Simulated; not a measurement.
`BS[SiH2]C` and `CCS[SiH2]C` differ in one atom or group.

PBE0-D4/def2-TZVP geometries, multiplicity 1. Each molecule was computed in one conformer, which needn't be the lowest.

```tsv
property	`BS[SiH2]C`
LUMO energy (PBE/def2-TZVPP) / eV	-2.34
LUMO energy (PBE0/def2-TZVPP) / eV	-1.40
LUMO energy (B3LYP/def2-TZVPP) / eV	-1.58
HOMO–LUMO gap (B3LYP/def2-TZVPP) / eV	6.24
HOMO energy (PBE/def2-TZVPP) / eV	-6.95
size of the dipole moment (PBE/def2-TZVPP) / D	1.81
```

(1) What does the change do to each property? (Best estimate.)

Answers

(1) The program gave:
```tsv
property	`CCS[SiH2]C`	shift
LUMO energy (PBE/def2-TZVPP) / eV	-0.66	1.68
LUMO energy (PBE0/def2-TZVPP) / eV	0.21	1.61
LUMO energy (B3LYP/def2-TZVPP) / eV	-0.02	1.56
HOMO–LUMO gap (B3LYP/def2-TZVPP) / eV	6.50	0.26
HOMO energy (PBE/def2-TZVPP) / eV	-5.56	1.39
size of the dipole moment (PBE/def2-TZVPP) / D	0.79	-1.02
```

With PBE0 the HOMO rises by 1.31 eV and the LUMO rises by 1.61 eV, so the gap widens by about 0.30 eV. PBE moves the HOMO by 1.39 eV and ωB97M-V by 1.26 eV. Dipoles are sizes alone; their direction can turn.

B3LYP here is the variant with VWN-RPA as its local correlation; programs differ in this.

Positive LUMOs are unbound, so they and the gaps depend on the basis.

Wall-clock times of runs on species here (11 to 15 atoms): PBE0-D4/def2-TZVPP single point (2 runs), 2.1 to 3.4 s each on 2 threads, plus one NVIDIA H100 GPU for one of the runs; PBE0-D4/def2-TZVP vibrational analysis, 2.4 min on 2 threads. They ran on AMD EPYC 7R13 or Intel Xeon Platinum 8581C. The hosts and some GPUs were shared, and the program was a development build.
